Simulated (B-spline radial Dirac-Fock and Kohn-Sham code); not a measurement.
## Scattering functions of Yb³⁸⁺

System: Yb³⁸⁺, configuration [Ar] 3d10 4s2 4p2.

Input file task.json (cfg lists n, l and occupation; rrms is the nuclear radius in fm):

```json
{"items": [{
  "Z": 70,
  "q": 38,
  "cfg": [[1, 0, 2], [2, 0, 2], [2, 1, 6], [3, 0, 2], [3, 1, 6], [3, 2, 10], [4, 0, 2], [4, 1, 2]],
  "A": 174,
  "rrms": 5.3108,
  "do": ["scatter"],
  "s": [0.0, 0.05, 0.06, 0.07, 0.09, 0.11, 0.13, 0.16, 0.2, 0.24, 0.3, 0.37, 0.45, 0.55, 0.67, 0.82, 1.0, 1.22, 1.5, 1.83, 2.24, 2.74, 3.35],
  "pz": [0, 0.1, 0.2, 0.3, 0.4, 0.5, 0.6, 0.8, 1.0, 1.2, 1.4, 1.6, 1.8, 2.0, 2.5, 3.0, 4.0, 5.0, 7.0, 10.0, 15.0, 20.0, 30.0, 40.0, 60.0, 100.0],
  "hv_scatter": [5000, 17479.3, 20000, 30000, 50000, 100000, 200000, 500000]
}]}
```

Launch: `python xray_run.py task.json out`

Model: configuration-average Dirac-Fock orbitals. Program: an atomic code on a B-spline grid. f₀ is the Fourier transform of the spherical electron density, S the Waller-Hartree incoherent function, and s = sin θ/λ. The electron scattering factor follows from the Mott-Bethe formula f_e = 0.023934 Å⁻¹·(Z − f₀)/s².

```
s (Å⁻¹)      f₀       S  f_e (Å)
      0  32.000   0.000        –
   0.05  31.968   0.035  364.106
   0.06  31.954   0.050  252.946
   0.07  31.937   0.068  185.919
   0.09  31.896   0.113  112.591
   0.11  31.844   0.168   75.473
   0.13  31.783   0.234   54.123
   0.16  31.672   0.351   35.833
    0.2  31.491   0.543   23.042
   0.24  31.272   0.771   16.092
    0.3  30.877   1.176   10.404
   0.37  30.324   1.729    6.937
   0.45  29.582   2.442    4.777
   0.55  28.522   3.411    3.282
   0.67  27.106   4.624    2.287
   0.82  25.215   6.125    1.594
      1  22.913   7.824    1.127
   1.22  20.239   9.725    0.800
    1.5  17.224  11.911    0.561
   1.83  14.249  14.209    0.398
   2.24  11.279  16.676    0.280
   2.74   8.590  19.200    0.196
   3.35   6.534  21.691    0.135
```

f₀ starts at the number of electrons, 32, and has fallen to half at s ≈ 1.64 Å⁻¹. The sum of ⟨r²⟩ over the electrons is 1.754 bohr². For an ion f_e diverges as s goes to zero, because of the net charge.

Values without a named source are computed, but for edge energies of neutral atoms, which are taken from tables.
